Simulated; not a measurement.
Initial-state core-level shifts of neutral astatine when its valence configuration changes from [Hg] 6p5. Method: scalar-relativistic Kohn-Sham, BLYP, spin-polarised, spherical densities, finite nucleus; open shells are filled with parallel spins first (spin-orbit coupling, left out, can overturn this in heavy ions); Fermi nuclear charge, rms radius 5.5391 fm; computed with a radial shooting solver on a logarithmic mesh with Libxc functionals. Shifts are changes of the shell-averaged eigenvalues in eV (positive: less bound); the change of the density at the nucleus, which sets a Mossbauer isomer shift, is in e/bohr^3, on a base of 3.809e+06.

| valence | 2s | 3s | 4s | 5s | density at nucleus |
|---|---|---|---|---|---|
| [Xe] 4f13 5d10 6s2 6p6 | -24.628 | -26.949 | -22.985 | -10.969 | +399.8 |
| [Xe] 4f14 5d10 6s1 6p6 | -1.708 | -1.723 | -1.725 | -1.686 | -456.7 |
| [Xe] 4f14 5d9 6s2 6p6 | -6.983 | -6.814 | -6.640 | -5.949 | +115.7 |
| [Xe] 4f13.5 5d10 6s2 6p5.5 | -12.214 | -13.368 | -11.435 | -5.476 | +198.2 |
| [Xe] 4f14 5d9.5 6s2 6p5.5 | -3.483 | -3.401 | -3.317 | -2.984 | +57.7 |

Time and hardware: 6 timed runs behind this took 0.28 to 0.3 s of wall time each (median 0.29 s), on one thread (processor not recorded).
